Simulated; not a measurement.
Relaxation of Si4C4⁻ with UKS r2SCAN-D4/def2-SVPD.

```sh
$ dft run in.yaml --threads 4 --pin off --events-out ev --progress --plain --max-ram 4787MiB
```

```yaml
crystal:
  periodic: [false, false, false]
  atoms:
    - {symbol: Si, position_ang: [-1.786550, -0.421100, 0.039050]}
    - {symbol: Si, position_ang: [-1.258100, 1.739840, -0.039640]}
    - {symbol: Si, position_ang: [0.181270, -2.639010, 0.086620]}
    - {symbol: Si, position_ang: [1.504540, 2.999970, 0.048900]}
    - {symbol: C, position_ang: [0.643700, 1.444030, -0.055660]}
    - {symbol: C, position_ang: [-1.607170, -2.162320, 0.143170]}
    - {symbol: C, position_ang: [1.083350, 0.131360, -0.093430]}
    - {symbol: C, position_ang: [1.238960, -1.092780, -0.129000]}
basis:
  gaussian: {orbitals: def2-SVPD}
total_charge: -1
magnetization: {spin_polarized: true, initial_magnetization: 1}
hamiltonian: {xc: r2scan, dispersion: d4}
scf: {lower_state_search: "off"}
output: {orbitals: {seedname: orbitals}}
relax: {f_tol: 0.02, max_steps: 100}
```

Run time 4.4 min (4 threads of Arm Neoverse V2 on a shared host).

Positions (Å) and forces (eV/Å) at steps 1, 2, 3, 4, 5, 6, 7, 8, 9, 10, 11, 12, 13, 14, 15, 16, 17, 18, 19, 22, 23, 24, 25, 28, 30 of 30:

```xyz
8
step=1 energy=-35633.8066 eV
Si   -1.787   -0.421    0.039    0.378   -1.841    0.178
Si   -1.258    1.740   -0.040    0.280    1.702   -0.034
Si    0.181   -2.639    0.087   -0.451    0.479    0.025
Si    1.505    3.000    0.049   -0.500    0.198    0.023
C     0.644    1.444   -0.056   -0.091   -0.766   -0.017
C    -1.607   -2.162    0.143    0.115    0.539   -0.138
C     1.083    0.131   -0.093    0.135    1.754   -0.040
C     1.239   -1.093   -0.129    0.131   -2.066    0.002
8
step=2 energy=-35634.0981 eV
Si   -1.655   -0.401    0.094    0.031   -0.953    0.187
Si   -1.235    1.849   -0.031    0.442    0.560   -0.086
Si    0.146   -2.657    0.113   -0.327   -0.118    0.087
Si    1.370    3.019    0.069   -0.601    0.061    0.068
C     0.636    1.398   -0.093    0.277   -0.427   -0.161
C    -1.624   -2.148    0.083    0.086    0.605   -0.080
C     1.103    0.092   -0.143    0.060    0.079    0.192
C     1.259   -1.153   -0.093    0.032    0.195   -0.207
8
step=3 energy=-35634.2985 eV
Si   -1.581   -0.383    0.185   -0.183   -0.537    0.202
Si   -1.168    1.911   -0.062    0.565    0.074   -0.211
Si    0.103   -2.670    0.141   -0.170   -0.449    0.074
Si    1.194    3.057    0.143   -0.656   -0.428   -0.032
C     0.671    1.353   -0.184    0.422    0.119    0.233
C    -1.647   -2.121    0.041    0.101    0.693   -0.011
C     1.155    0.055   -0.167   -0.146   -0.417   -0.090
C     1.274   -1.203   -0.096    0.068    0.943   -0.165
8
step=4 energy=-35634.4302 eV
Si   -1.556   -0.353    0.313   -0.317   -0.519   -0.038
Si   -1.086    1.953   -0.159    0.147   -0.372   -0.161
Si    0.076   -2.697    0.158   -0.178   -0.378   -0.099
Si    1.013    3.076    0.219   -0.087   -0.645   -0.146
C     0.717    1.313   -0.207    0.264    0.627    0.346
C    -1.647   -2.068    0.010    0.236    0.791    0.226
C     1.197    0.019   -0.203   -0.165   -0.305   -0.105
C     1.287   -1.241   -0.132    0.101    0.800   -0.024
8
step=5 energy=-35634.5080 eV
Si   -1.624   -0.347    0.374   -0.196   -0.265   -0.083
Si   -1.069    1.916   -0.233    0.109   -0.191   -0.074
Si    0.077   -2.696    0.109   -0.123   -0.158   -0.187
Si    0.995    3.062    0.244   -0.103   -0.350   -0.109
C     0.742    1.317   -0.196    0.168    0.377    0.238
C    -1.646   -2.047    0.041    0.289    0.483    0.233
C     1.219    0.026   -0.201   -0.146   -0.261   -0.099
C     1.304   -1.231   -0.137    0.002    0.366    0.082
8
step=6 energy=-35634.6131 eV
Si   -1.722   -0.306    0.436   -0.063    0.243    0.027
Si   -1.029    1.873   -0.384   -0.118   -0.147   -0.047
Si    0.082   -2.726   -0.088   -0.426    0.764   -0.151
Si    0.937    3.046    0.271   -0.028    0.110    0.039
C     0.780    1.314   -0.149    0.129   -0.082   -0.011
C    -1.622   -2.001    0.196    0.900   -0.319   -0.014
C     1.246    0.026   -0.168   -0.114    0.162   -0.101
C     1.328   -1.225   -0.114   -0.280   -0.731    0.258
8
step=7 energy=-35634.7078 eV
Si   -1.769   -0.270    0.509   -0.052    0.178   -0.083
Si   -1.014    1.819   -0.491    0.003   -0.052    0.069
Si    0.065   -2.699   -0.279   -0.479    1.268    0.211
Si    0.891    3.030    0.279   -0.119    0.225   -0.001
C     0.804    1.303   -0.145    0.063   -0.397   -0.002
C    -1.574   -1.961    0.296    1.113   -0.449   -0.202
C     1.262    0.014   -0.124   -0.128    0.432   -0.167
C     1.333   -1.236   -0.045   -0.401   -1.205    0.174
8
step=8 energy=-35634.8959 eV
Si   -1.895   -0.205    0.570    0.084   -0.365   -0.196
Si   -1.015    1.771   -0.575    0.212   -0.113    0.222
Si    0.064   -2.579   -0.426   -0.250    0.649    0.225
Si    0.838    2.970    0.301   -0.130    0.135   -0.086
C     0.794    1.239   -0.146    0.084   -0.619   -0.097
C    -1.421   -1.860    0.377    0.289    0.183   -0.072
C     1.268   -0.045   -0.117   -0.213    0.982    0.038
C     1.366   -1.292    0.017   -0.075   -0.852   -0.035
8
step=9 energy=-35634.9331 eV
Si   -2.065   -0.206    0.548    0.466   -0.716   -0.051
Si   -0.990    1.701   -0.545    0.203   -0.194    0.034
Si    0.041   -2.459   -0.493   -0.049    0.165    0.108
Si    0.801    2.951    0.291    0.055    0.010   -0.093
C     0.835    1.204   -0.167   -0.141   -0.231    0.096
C    -1.360   -1.805    0.455   -0.262    0.717   -0.068
C     1.320   -0.067   -0.118   -0.319    0.736    0.075
C     1.418   -1.319    0.030    0.047   -0.488   -0.102
8
step=10 energy=-35634.9707 eV
Si   -2.005   -0.217    0.574    0.128   -0.248   -0.029
Si   -0.983    1.687   -0.551    0.016   -0.033    0.034
Si    0.031   -2.441   -0.520   -0.045    0.116    0.046
Si    0.809    2.972    0.243   -0.004   -0.065   -0.081
C     0.816    1.202   -0.125    0.045    0.018    0.010
C    -1.375   -1.820    0.427   -0.117    0.203   -0.023
C     1.302   -0.063   -0.084   -0.144    0.135    0.126
C     1.405   -1.322    0.036    0.121   -0.127   -0.083
8
step=11 energy=-35634.9870 eV
Si   -2.007   -0.248    0.666   -0.018    0.090   -0.003
Si   -0.981    1.620   -0.517   -0.071    0.083    0.009
Si    0.022   -2.290   -0.651   -0.103    0.040    0.204
Si    0.828    2.983    0.087   -0.054   -0.125   -0.055
C     0.815    1.183   -0.080    0.056    0.159    0.056
C    -1.394   -1.827    0.369    0.001   -0.160   -0.145
C     1.289   -0.080    0.015    0.068    0.001    0.075
C     1.428   -1.340    0.111    0.121   -0.090   -0.142
8
step=12 energy=-35634.9962 eV
Si   -2.004   -0.256    0.660   -0.059    0.205    0.040
Si   -0.983    1.622   -0.497   -0.010    0.148   -0.016
Si    0.019   -2.299   -0.614   -0.127    0.183    0.171
Si    0.837    2.996    0.060   -0.078   -0.213   -0.026
C     0.814    1.189   -0.051    0.093    0.241   -0.036
C    -1.447   -1.850    0.343    0.306   -0.366   -0.154
C     1.303   -0.071    0.019   -0.027   -0.187    0.068
C     1.461   -1.333    0.081   -0.099   -0.011   -0.047
8
step=13 energy=-35635.0027 eV
Si   -1.986   -0.259    0.655   -0.025    0.092    0.021
Si   -0.986    1.640   -0.498   -0.012    0.071   -0.031
Si    0.018   -2.303   -0.612   -0.075    0.150    0.121
Si    0.841    2.996    0.063   -0.044   -0.150   -0.017
C     0.813    1.193   -0.059    0.085    0.135    0.023
C    -1.445   -1.864    0.343    0.139   -0.211   -0.085
C     1.295   -0.071    0.023   -0.021   -0.134    0.000
C     1.451   -1.333    0.084   -0.047    0.046   -0.032
8
step=14 energy=-35635.0092 eV
Si   -1.959   -0.275    0.670    0.006   -0.059   -0.013
Si   -0.988    1.646   -0.497   -0.009   -0.014   -0.032
Si    0.006   -2.256   -0.630    0.015    0.090    0.066
Si    0.850    2.998    0.023   -0.013   -0.114    0.014
C     0.814    1.195   -0.046    0.068    0.075    0.050
C    -1.462   -1.900    0.330   -0.051    0.007    0.008
C     1.286   -0.073    0.053    0.002   -0.043   -0.082
C     1.453   -1.335    0.098   -0.018    0.057   -0.011
8
step=15 energy=-35635.0088 eV rejected
Si   -1.955   -0.270    0.657   -0.053    0.052    0.011
Si   -0.965    1.603   -0.581    0.033    0.048    0.037
Si   -0.027   -2.166   -0.629   -0.084   -0.079    0.092
Si    0.809    2.976    0.088    0.032    0.052    0.007
C     0.836    1.189   -0.038    0.015   -0.032   -0.111
C    -1.469   -1.911    0.397    0.013   -0.147   -0.079
C     1.304   -0.082    0.021   -0.091    0.485    0.113
C     1.466   -1.339    0.084    0.136   -0.378   -0.070
8
step=16 energy=-35635.0151 eV
Si   -1.965   -0.293    0.657    0.012   -0.052    0.022
Si   -0.977    1.636   -0.506    0.019    0.009   -0.069
Si   -0.010   -2.214   -0.614    0.036    0.015    0.003
Si    0.848    3.000    0.037   -0.007   -0.062    0.007
C     0.834    1.203   -0.056    0.024    0.025    0.078
C    -1.488   -1.933    0.346   -0.050    0.039    0.029
C     1.299   -0.068    0.039   -0.044   -0.011   -0.049
C     1.460   -1.331    0.096    0.010    0.037   -0.021
8
step=17 energy=-35635.0153 eV
Si   -1.965   -0.283    0.657    0.022    0.012   -0.121
Si   -0.947    1.622   -0.597   -0.047   -0.009    0.109
Si   -0.028   -2.212   -0.593   -0.061    0.071    0.081
Si    0.817    2.995    0.110    0.015   -0.016   -0.007
C     0.842    1.207   -0.039    0.049   -0.020   -0.055
C    -1.488   -1.931    0.396    0.076   -0.044   -0.012
C     1.301   -0.067    0.016   -0.052    0.072   -0.009
C     1.468   -1.330    0.050   -0.002   -0.066    0.014
8
step=18 energy=-35635.0197 eV
Si   -1.973   -0.295    0.624   -0.009    0.002    0.007
Si   -0.951    1.630   -0.575    0.007    0.005    0.006
Si   -0.033   -2.199   -0.583   -0.020    0.005    0.043
Si    0.831    2.997    0.106   -0.006   -0.020    0.014
C     0.846    1.210   -0.042    0.039   -0.027   -0.057
C    -1.490   -1.950    0.413    0.025   -0.006   -0.033
C     1.302   -0.065    0.005   -0.061    0.082    0.051
C     1.469   -1.328    0.052    0.025   -0.040   -0.032
8
step=19 energy=-35635.0202 eV
Si   -1.975   -0.295    0.624   -0.008    0.003    0.005
Si   -0.951    1.629   -0.577    0.011    0.008   -0.010
Si   -0.033   -2.198   -0.577   -0.001   -0.005    0.012
Si    0.827    2.995    0.116    0.003    0.016   -0.003
C     0.850    1.211   -0.056    0.007   -0.050    0.038
C    -1.492   -1.950    0.413    0.004   -0.004   -0.006
C     1.303   -0.065    0.007   -0.039    0.055   -0.041
C     1.471   -1.328    0.050    0.024   -0.023    0.005
8
step=22 energy=-35635.0212 eV
Si   -2.001   -0.295    0.589    0.009   -0.049   -0.007
Si   -0.934    1.635   -0.615    0.015    0.009    0.011
Si   -0.040   -2.203   -0.538    0.016    0.024    0.015
Si    0.819    2.991    0.172   -0.015   -0.021   -0.002
C     0.856    1.214   -0.053    0.003   -0.009   -0.018
C    -1.486   -1.952    0.461   -0.002    0.048    0.001
C     1.302   -0.063   -0.025    0.002    0.016    0.012
C     1.485   -1.326    0.010   -0.028   -0.017   -0.012
8
step=23 energy=-35635.0215 eV
Si   -2.016   -0.296    0.571    0.018   -0.065   -0.008
Si   -0.926    1.636   -0.631    0.017    0.006    0.012
Si   -0.044   -2.202   -0.521    0.025    0.032    0.017
Si    0.812    2.987    0.200   -0.016   -0.031   -0.005
C     0.860    1.214   -0.057   -0.007    0.008   -0.014
C    -1.482   -1.950    0.484   -0.008    0.065    0.002
C     1.304   -0.063   -0.039    0.017    0.010    0.009
C     1.492   -1.326   -0.008   -0.046   -0.024   -0.013
8
step=24 energy=-35635.0219 eV
Si   -2.041   -0.295    0.543    0.038   -0.108   -0.007
Si   -0.913    1.635   -0.655    0.016    0.002    0.011
Si   -0.048   -2.199   -0.495    0.041    0.037    0.016
Si    0.799    2.979    0.243   -0.014   -0.051   -0.009
C     0.867    1.213   -0.062   -0.016    0.032   -0.008
C    -1.473   -1.943    0.522   -0.028    0.111    0.002
C     1.307   -0.064   -0.061    0.031    0.012    0.012
C     1.502   -1.327   -0.036   -0.069   -0.033   -0.018
8
step=25 energy=-35635.0224 eV
Si   -2.049   -0.295    0.532    0.017   -0.053    0.009
Si   -0.910    1.633   -0.659    0.006    0.003   -0.008
Si   -0.050   -2.195   -0.490    0.026    0.021    0.018
Si    0.795    2.975    0.254   -0.007   -0.032    0.001
C     0.868    1.211   -0.062   -0.001    0.017   -0.009
C    -1.467   -1.936    0.535   -0.013    0.049   -0.008
C     1.310   -0.065   -0.066    0.019    0.017    0.015
C     1.504   -1.328   -0.044   -0.048   -0.021   -0.018
8
step=28 energy=-35635.0228 eV
Si   -2.067   -0.293    0.503    0.004   -0.010   -0.003
Si   -0.895    1.631   -0.693    0.000   -0.002    0.014
Si   -0.056   -2.187   -0.462    0.002   -0.019   -0.009
Si    0.773    2.958    0.308   -0.007   -0.010   -0.004
C     0.874    1.208   -0.069    0.010    0.004   -0.010
C    -1.455   -1.920    0.578   -0.008    0.023    0.002
C     1.316   -0.066   -0.090    0.006   -0.012    0.008
C     1.510   -1.331   -0.076   -0.008    0.026    0.002
8
step=30 energy=-35635.0230 eV
Si   -2.062   -0.291    0.508   -0.004   -0.007    0.004
Si   -0.898    1.630   -0.684   -0.004    0.006   -0.007
Si   -0.054   -2.194   -0.466    0.003   -0.002    0.002
Si    0.774    2.960    0.300    0.002    0.004    0.001
C     0.875    1.210   -0.070    0.003   -0.004    0.004
C    -1.458   -1.920    0.569    0.005    0.003   -0.003
C     1.316   -0.065   -0.086    0.007    0.014   -0.001
C     1.508   -1.329   -0.070   -0.012   -0.014   -0.001
```

The relaxation made no stability test and no search for a lower SCF solution. The structure comes from a short search, and lower isomers may exist.
